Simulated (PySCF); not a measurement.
Isomers of C7H12O2, from PySCF, PBE0-D3(BJ)/def2-SVP geometry optimisation, gas phase. One conformer each, no zero-point energy, no frequencies.

Question: Which is lowest in electronic energy at this level?
A. `[CH3:1]/[CH:2]=[C:3](/[CH3:4])[C@H:5]([CH3:6])[C:7](=[O:8])[OH:9]` with C2–C3–C5–C6 -138°, C3–C5–C7–O8 88°, C5–C7–O9–H 176°: A = 1908, B = 1364, C = 1070 MHz, dipole 1.45 D
B. `[CH3:1]/[CH:2]=[C:3](\[CH3:4])[CH2:5][O:6][C:7]([CH3:8])=[O:9]` with C2–C3–C5–O6 8°, C3–C5–O6–C7 92°, C5–O6–C7–C8 -176°: A = 2614, B = 948.0, C = 812.6 MHz, dipole 1.69 D
C. `[CH2:1]=[C:2]([CH3:3])[C:4](=[O:5])[O:6][CH:7]([CH3:8])[CH3:9]` with C1–C2–C4–O5 1°, C2–C4–O6–C7 180°, C4–O6–C7–C8 -82°: A = 2976, B = 1001, C = 841.3 MHz, dipole 1.89 D

Answer: A. That is `C/C=C(/C)[C@H](C)C(=O)O`, 4.7 kcal/mol below the next.

| SMILES | mapped SMILES | E (Eh) | relative (kcal/mol) | relative (kJ/mol) | dipole (D) |
| --- | --- | --- | --- | --- | --- |
| C/C=C(/C)[C@H](C)C(=O)O | [CH3:1]/[CH:2]=[C:3](/[CH3:4])[C@H:5]([CH3:6])[C:7](=[O:8])[OH:9] | -423.64486 | 0.0 | 0.0 | 1.45 |
| C=C(C)C(=O)OC(C)C | [CH2:1]=[C:2]([CH3:3])[C:4](=[O:5])[O:6][CH:7]([CH3:8])[CH3:9] | -423.63733 | 4.7 | 19.8 | 1.89 |
| C/C=C(\C)COC(C)=O | [CH3:1]/[CH:2]=[C:3](\[CH3:4])[CH2:5][O:6][C:7]([CH3:8])=[O:9] | -423.63217 | 8.0 | 33.3 | 1.69 |

As drawn, the lowest has an O–H bond, which the highest lacks.

Cost: 3 timed runs behind this (PBE0-D3(BJ)/def2-SVP geometry optimisation; inputs of 21 atoms) needed 3.4 to 9 min of wall time each, on one thread (processor not recorded).
